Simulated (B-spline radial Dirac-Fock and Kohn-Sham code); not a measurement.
**X-ray scattering factor of Rn⁷⁸⁺**

System: the Rn⁷⁸⁺ ion, configuration [He] 2s2 2p4.

The run's input, task.json:

```json
{"items": [{
  "Z": 86,
  "q": 78,
  "cfg": [[1, 0, 2], [2, 0, 2], [2, 1, 4]],
  "A": 222,
  "rrms": 5.6915,
  "do": ["scatter"],
  "s": [0.0, 0.05, 0.1, 0.15, 0.2, 0.25, 0.3, 0.35, 0.4, 0.45, 0.5, 0.6, 0.7, 0.8, 0.9, 1.0, 1.1, 1.2, 1.4, 1.6, 1.8, 2.0, 2.5, 3.0, 3.5, 4.0, 5.0, 6.0],
  "pz": [0, 0.1, 0.2, 0.3, 0.4, 0.5, 0.6, 0.8, 1.0, 1.2, 1.4, 1.6, 1.8, 2.0, 2.5, 3.0, 4.0, 5.0, 7.0, 10.0, 15.0, 20.0, 30.0, 40.0, 60.0, 100.0],
  "hv_scatter": [2000, 5000, 10000, 20000, 50000, 100000, 500000, 1000000]
}]}
```

Command: `python xray_run.py task.json out`

Calculated with a B-spline atomic structure program, using relativistic Hartree-Fock (Dirac-Fock) wave functions, averaged over the configuration. f₀ is the Fourier transform of the spherical electron density, S the Waller-Hartree incoherent function, and s = sin θ/λ. The electron scattering factor follows from the Mott-Bethe formula f_e = 0.023934 Å⁻¹·(Z − f₀)/s².

```tsv
s (Å⁻¹)	f₀	S	f_e (Å)
0	8.000	0.000	–
0.05	8.000	0.001	746.745
0.1	7.998	0.002	186.690
0.15	7.996	0.005	82.976
0.2	7.993	0.009	46.676
0.25	7.989	0.015	29.874
0.3	7.984	0.021	20.747
0.35	7.978	0.029	15.244
0.4	7.971	0.037	11.672
0.45	7.963	0.047	9.223
0.5	7.955	0.058	7.472
0.6	7.935	0.084	5.190
0.7	7.911	0.114	3.814
0.8	7.884	0.148	2.921
0.9	7.854	0.187	2.309
1	7.820	0.229	1.871
1.1	7.783	0.276	1.547
1.2	7.743	0.327	1.301
1.4	7.653	0.440	0.957
1.6	7.552	0.567	0.733
1.8	7.439	0.707	0.580
2	7.315	0.859	0.471
2.5	6.968	1.280	0.303
3	6.575	1.742	0.211
3.5	6.153	2.223	0.156
4	5.716	2.706	0.120
5	4.847	3.614	0.078
6	4.050	4.388	0.054
```

f₀ starts at the number of electrons, 8. The sum of ⟨r²⟩ over the electrons is 0.02478 bohr². For an ion f_e diverges as s goes to zero, because of the net charge.
